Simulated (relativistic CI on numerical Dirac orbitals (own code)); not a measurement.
# Slater and spin-orbit integrals, Ac³⁹⁺

Method of calculation: Dirac-Coulomb-Breit CI, orbitals from a KLI potential per configuration, model QED, unscaled Slater integrals (own radial code, finite nucleus).

Slater integrals F^k, G^k are unscaled and averaged over j, outside the closed core [Ar] 3d10; ζ comes from projecting the Hamiltonian with its Breit term on Σ l·s of the shell.

- 4s2.4p6.4d10.4f4: F^2(4f,4f) = 327190, F^4(4f,4f) = 214090, F^6(4f,4f) = 156830, ζ(4f) = 26604 cm⁻¹; <r>(4f) = 0.3234, <r^2>(4f) = 0.1191 (bohr units).
- 4s2.4p6.4d10.4f3.5s: F^2(4f,4f) = 329700, F^4(4f,4f) = 215830, F^6(4f,4f) = 158140, ζ(4f) = 27078, G^3(4f,5s) = 42621 cm⁻¹; <r>(4f) = 0.3213, <r^2>(4f) = 0.1176, <r>(5s) = 0.5814, <r^2>(5s) = 0.3773 (bohr units).
- 4s2.4p5.4d10.4f5: ζ(4p) = 1.1664e+06, F^2(4f,4f) = 326660, F^4(4f,4f) = 213720, F^6(4f,4f) = 156560, F^2(4p,4f) = 298280, G^2(4p,4f) = 238790, G^4(4p,4f) = 174550, ζ(4f) = 26331 cm⁻¹; <r>(4p) = 0.3391, <r^2>(4p) = 0.1306, <r>(4f) = 0.3238, <r^2>(4f) = 0.1195 (bohr units).

Averages of the first 10 configurations, taken without configuration mixing, which lowers the lowest level and can move excited configurations by several eV; other configurations of the list can lie among them:

```tsv
Configuration	Parity	States	Average energy above the lowest level (eV)
4s2.4p6.4d10.4f4	even	1001	36.4
4s2.4p6.4d10.4f3.5s	odd	728	350.6
4s2.4p5.4d10.4f5	even	12012	702.1
4s2.4p6.4d10.4f2.5s2	even	91	679.5
4s2.4p6.4d10.4f2.5s.5p	odd	1092	797.7
4s.4p6.4d10.4f5	odd	4004	1002.1
4s2.4p6.4d10.4f3.5d	odd	3640	615.8
4s2.4p6.4d10.4f2.5p2	even	1365	923.4
4s2.4p6.4d9.4f3.5s2	odd	3640	991.6
4s2.4p6.4d10.4f3.6s	odd	728	875.6
```

Run time: the run behind this took 2.2 s of wall time on one thread (processor not recorded).
